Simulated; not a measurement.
Reactions of C$_{4}$H$_{7}$ClSi (`C=C[SiH](Cl)C=C`).

Isolated molecules relaxed with PBE0-D4/def2-TZVP; ΔE leaves out vibrations. CCSD(T)/CBS is the MP2 limit (def2-TZVPP, def2-QZVPP) plus CCSD(T) − MP2 in def2-TZVPP, frozen cores. This one scheme is used for every species. Functionals use def2-TZVPP. def2 core potentials past Kr. For Ge, Te outer-core shells are correlated without core-valence functions, which leaves a few kJ/mol of doubt a bond. Scalar relativity is left out up to krypton. Each species was taken in one conformer, which may not be the lowest.

| reaction | PBE0-D4 (kJ/mol) | r2SCAN-D4 (kJ/mol) | CCSD/CBS(def2) (kJ/mol) |
| --- | --- | --- | --- |
| `C=C[SiH](Cl)C=C` + `COC(C)=O` → `C=CCOC(C)=O` + `C=C[SiH2]Cl` | 33 | 33 | 33 |
| `C=C[SiH](Cl)C=C` + `B[NH][GeH3]` → `B[N]([GeH3])C=C` + `C=C[SiH2]Cl` | 41 | 41 | 46 |
| `C=C[SiH](Cl)C=C` + `C[SiH2]O` → `C=CO[SiH2]C` + `C=C[SiH2]Cl` | 61 | 60 | 70 |
| `C=C[SiH](Cl)C=C` + `C[SiH2][TeH]` → `C=C[Te][SiH2]C` + `C=C[SiH2]Cl` | 43 | 43 | 41 |

(1) Give the CCSD(T)/CBS values in the same order. (An estimate is asked.)

Largest T1 diagnostic: 0.014, for `COC(C)=O`.

Results:

(1) The calculation gave: 33, 44, 70, 39 kJ/mol.

Wall times of runs on species here: PBE0-D4/def2-TZVP vibrational analysis (6 runs), 1.7 to 3.7 min each. They ran on 2 to 4 threads of AMD EPYC 7R13 or Arm Neoverse V1 (where recorded), plus one NVIDIA H100 GPU for one of the runs. Some shared hosts and GPUs; development build.
